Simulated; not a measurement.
Calculated with an electronic-structure code (gas phase, PBE0-D4/def2-TZVP geometries, no zero-point term in ΔE). CCSD(T)/CBS is the MP2 limit (def2-TZVPP, def2-QZVPP) plus CCSD(T) − MP2 in def2-TZVPP, frozen cores. One conformer a species, not always the lowest. Close contacts that the SMILES don't draw, and that count in the energies: Cl···B 2.22 Å in `B[SiH2]CCl`.

`B[SiH2]CCl` + `ClC1=C[SiH2]1` → `B[SiH2]Cl` + `ClCC1=C[SiH2]1`  (redistribution)

```tsv
species	MP2/def2-QZVPP energy (Eh)
`B[SiH2]CCl`	-815.14789
`ClC1=C[SiH2]1`	-826.57726
`B[SiH2]Cl`	-775.96170
`ClCC1=C[SiH2]1`	-865.81243
```

Q: Work out ΔE.

A: ΔE = (-775.96170) + (-865.81243) − (-815.14789) − (-826.57726) = -0.04898 Eh = -1.33 eV. CCSD(T)/CBS gives -1.35 eV.

Largest T1 diagnostic among the species: 0.013.

From BLYP to BHLYP (50 % exact exchange), in def2-TZVPP and without D4, ΔE moves by −0.25 eV. The D4 term adds +0.05 eV with B3LYP and +0.02 eV with PBE0; it sums over pairs of atoms, weighted by their polarisabilities, and B3LYP, whose exchange is more repulsive, gets the larger term. In def2-TZVPP, CCSD(T) changes the Hartree–Fock value by +0.57 eV (the triples alone add +0.11 eV) and MP2 changes it by +0.58 eV.

B3LYP here is the variant with VWN-RPA as its local correlation; programs differ in this.

Wall times of runs on species here (7 to 10 atoms): PBE0-D4/def2-TZVPP single point (4 runs), 1.6 to 4.1 s each; PBE0-D4/def2-TZVP vibrational analysis (4 runs), 45 s to 2.9 min each. They ran on 2 to 4 threads of Arm Neoverse V2 or Intel Xeon Platinum 8259CL. The hosts were shared, so the times are rough. The program was a development build.
